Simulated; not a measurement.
What each rung costs, and what it gives

Saddle point of CH$_{9}$NOSi, closed shell (CH₇NSi ([CH3][SiH2][NH2]) + H₂O → SiNH₅O ([NH2][SiH2][OH]) + CH₄; bonds formed: Si1–O7, C2–H6; bonds broken: Si1–C2, H6–O7), PBE0-D4/def2-TZVP structure:

Si1  (-0.350, 0.522, 0.346)
C2  (-0.033, -1.631, 0.360)
H3  (-1.822, 0.682, 0.440)
H4  (0.093, 0.410, 1.778)
N5  (0.707, 1.821, -0.045)
H6  (-0.265, -0.900, -0.786)
O7  (-0.499, 0.073, -1.498)
H8  (-0.756, -1.791, 1.161)
H9  (-0.163, -2.470, -0.341)
H10  (0.980, -1.690, 0.758)
H11  (1.173, 2.311, 0.700)
H12  (0.636, 2.373, -0.883)
H13  (0.300, 0.290, -1.991)
(Å)

Barriers are electronic and count from the start structure reached by relaxing down the imaginary mode.

Program: an electronic-structure code. Basis: as named in each row. Cores are frozen in the correlated methods. B3LYP uses VWN-RPA correlation. Extrapolation: Hartree–Fock as exp(−7.88 √X), correlation as X^−2.97.

Times are rough, for one single point on 4 threads of a shared host (Arm Neoverse V1).

The estimate by CCSD(T) at an estimated basis limit (MP2 extrapolated from triple and quadruple zeta, plus CCSD(T) − MP2 in triple zeta) is 2.038 eV.

```tsv
method	basis	time (s)	barrier (eV)	method less estimate
HF	STO-3G	under 1	3.956	1.919
PBE-D4	STO-3G	under 1	1.753	-0.285
SPW92	def2-SVP	under 1	1.323	-0.714
B3LYP-D4	6-31G	under 1	2.170	0.133
PBE-D4	def2-SVP	under 1	1.683	-0.355
PBE0-D4	def2-SVP	under 1	1.892	-0.145
SPW92	def2-TZVPP	1	1.387	-0.650
PBE-D4	def2-TZVPP	2	1.728	-0.310
BLYP-D4	def2-TZVPP	2	1.927	-0.110
BHLYP-D4	def2-TZVPP	2	2.219	0.181
B3LYP-D4	def2-TZVPP	3	2.035	-0.002
PBE0-D4	def2-TZVPP	3	1.889	-0.149
CAM-B3LYP-D4	def2-TZVPP	3	2.040	0.003
r2SCAN-D4	def2-TZVPP	4	1.795	-0.242
wB97M-V	def2-SVP	4	1.933	-0.105
r2SCAN0-D4	def2-TZVPP	4	1.916	-0.121
CCSD(T)	def2-SVP	5	2.219	0.181
B2PLYP	def2-TZVPP	5	2.048	0.010
PBE-QIDH	def2-TZVPP	6	1.971	-0.067
RPA on PBE	def2-TZVPP	6	2.026	-0.012
wB97X-V	def2-TZVPP	8	2.013	-0.025
wB97M-V	def2-TZVPP	8	1.954	-0.084
B97M-V	def2-TZVPP	9	1.973	-0.065
MP2	def2-QZVPP	28	1.950	-0.088
CCSD(T)	def2-TZVPP	160	2.041	0.003
```

All methods are single points on the PBE0-D4 structures.

No T1 diagnostic of these runs exceeds 0.011.

Labels in which every atom is bracketed show which atoms are joined, not bond orders.
